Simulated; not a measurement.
Consider the formal loss of a carbene: `[CH3][Al]([CH3])[Cl]` → `[CH3][AlH][Cl]` + `[CH2]` (triplet).

Calculated with an electronic-structure code (gas phase, PBE0-D4/def2-TZVP geometries, no zero-point term in ΔE). CCSD(T)/CBS adds triple-zeta CCSD(T) − MP2 to the extrapolated MP2 energy (def2 sets, frozen cores). This one scheme is used for every species. DFT in def2-TZVPP. B3LYP here is the variant with VWN-RPA as its local correlation; programs differ in this. HSE06 is defined as in plane-wave codes. Triplets are unrestricted, without spin–orbit coupling.

```csv
level,ΔE (kcal/mol)
r2SCAN-D4,110.9
B3LYP-D4,113.7
HSE06-D4,115.1
B2PLYP,113.3
r2SCAN0,109.3
HSE06,114.0
LC-ωPBE,112.9
CCSD(T)/def2-TZVPP,112.5
```

Question: What does CCSD(T)/CBS give? (An estimate is asked.)

Answer: Computed: +115.6 kcal/mol. The listed levels differ from it by -4.7, -1.9, -0.5, -2.3, -6.3, -1.6, -2.7, -3.1 kcal/mol.

Largest T1 diagnostic among the species: 0.011.

At CCSD(T), def2-SVP lies −7.2 kcal/mol from the extrapolated value and def2-TZVPP −3.0 kcal/mol. In def2-TZVPP, CCSD(T) changes the Hartree–Fock value by +33.9 kcal/mol (the triples alone add +2.8 kcal/mol) and MP2 changes it by +37.5 kcal/mol.

CCSD(T)/CBS has its own doubt, a few kJ/mol and more with outer-core shells, so smaller differences from it don't rank the levels.

Wall-clock times of runs on species here (3 to 10 atoms): LC-wPBE/def2-TZVPP single point, 0.55 s; B3LYP-D4/def2-TZVPP single point (3 runs), 0.66 to 8 s each; HSE06-D4/def2-TZVPP single point, 5.5 s; PBE0-D4/def2-TZVP vibrational analysis (3 runs), 1.9 s to 3.2 min each. They ran on 2 threads of AMD EPYC 7R13 (where recorded). Some hosts were shared with other jobs. The program was a development build.
